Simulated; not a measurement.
All-electron atom: the bohrium ion Bh37+ in [Kr] 4d10 4f14 5s2 5p(1/2: 1, 3/2: 4) 5d(3/2: 3, 5/2: 0) (not the ground configuration). Method: Dirac Kohn-Sham, BLYP, spin-unpolarised, spherical densities, finite nucleus; Fermi nuclear charge, rms radius 5.97 fm (estimated from 0.836 A^(1/3) + 0.57 fm); computed with a radial shooting solver on a logarithmic mesh with Libxc functionals.

Spin-orbit splittings of the eigenvalues, e(l+1/2) - e(l-1/2), with zeta = 2 splitting/(2l+1) and mean radii in bohr:

shell  occ.  splitting (eV)  zeta (eV)  <r> j=l-1/2  <r> j=l+1/2
2p        6            8394       5596      0.03454      0.04704
3p        6            2014       1343       0.1073       0.1295
3d       10           364.1      145.6       0.1106       0.1168
4p        6           573.7      382.5       0.2427       0.2827
4d       10           98.33      39.33       0.2738       0.2845
4f       14           29.00      8.286       0.2627       0.2676
5p        5           188.1      125.4       0.4763       0.5368
5d        3           32.27      12.91       0.5500       0.5652

Time and hardware: the calculation behind this took 0.12 s of wall time on one thread (processor not recorded).
